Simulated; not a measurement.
Values are calculated unless marked as measured or tabulated.
All-electron atom: the europium ion Eu42+ in [Ar] 3d3 (the NIST ground configuration).

Code: a radial shooting solver on a logarithmic mesh with Libxc functionals. Model: Dirac Kohn-Sham, PBE, spin-unpolarised, spherical densities, finite nucleus; open shells fill j = l - 1/2 first; Fermi nuclear charge, rms radius 5.1115 fm.

Energy parts (Ry):
part                       energy
total                 -18831.9600
kinetic                20699.5540
electron-nucleus      -42206.6431
Hartree                 2994.8219
exchange-correlation    -319.6928

Orbitals (lengths in bohr, moments of r in powers of bohr; r(max) is where P^2 peaks; r(90%) holds 90 % of the orbital's charge):
orbital  occ.  eigenvalue (Ry)   r(max)      <r^4>  r(90%)
1s1/2       2        -3726.119  0.01420  1.225e-06  0.0403
2s1/2       2        -753.6752  0.08047  0.0001883   0.146
2p1/2       2        -725.2636  0.06089  0.0001163   0.129
2p3/2       4        -677.0341  0.06655  0.0001503   0.138
3s1/2       2        -277.0684   0.2207   0.005821   0.342
3p1/2       2        -265.8522   0.2071   0.005077   0.332
3p3/2       4        -254.3923   0.2178   0.006021   0.346
3d3/2       3        -237.0577   0.1700   0.003837   0.311
3d5/2       0        -234.3962   0.1730   0.004043   0.315

The highest occupied level is 3d3/2 at -3225.3 eV. Summed over all electrons, <r^2> = 0.7076 bohr^2, which gives a Langevin (diamagnetic) susceptibility term of -0.56 x 10^-6 cm^3/mol. For comparison, the ionisation energy in NIST's Atomic Spectra Database is 3279 eV (theoretical). In exact Kohn-Sham theory the highest level is minus the ionisation energy, but local and semilocal functionals leave it too shallow, through self-interaction and a potential that decays too fast; potentials with the right tail come closer. The electron density at the nucleus is 5.784e+05 e/bohr^3.

Beside tabulated values, note that spin-unpolarised runs miss the spin-polarisation part of the exchange energy of open shells.

Run time: the run behind this took 0.07 s of wall time on one thread (processor not recorded).
